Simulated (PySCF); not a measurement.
Cost against size for one kind of job: PySCF 2.14.0, delta-SCF UKS SCAN, pcX-2 on the ionised atom, pcseg-1 elsewhere, spin-free X2C. Hardware: one thread, Arm Neoverse V1, on a shared host. Other jobs ran on the host; a repeat could differ by tens of per cent or more.

```csv
species (SMILES),atoms,electrons,basis functions,SCF cycles,core holes,wall time
CNO,8,26,98,50,3,?
C=CN(C)C,14,40,146,74,4,33 s
C1CCNC1,14,40,146,48,3,25 s
FC[SiH2][GeH3],11,68,150,58,4,?
C=CCCCl,12,48,151,104,6,43 s
CC1(Cl)CC1,12,48,151,75,5,33 s
CC(C)=CCl,12,48,151,99,6,32 s
[CH3][Ti]([Cl])([Cl])[Cl],8,82,156,68,3,?
```

Problem. Estimate the withheld figures.

Solution. `CNO`: 7.8 s; `FC[SiH2][GeH3]`: 28 s; `[CH3][Ti]([Cl])([Cl])[Cl]`: 20 s.

Problem. Which species took longest, and how many times the shortest run?

Solution. `C=CCCCl`, at 43 s: about 5.5 times the shortest (7.8 s).
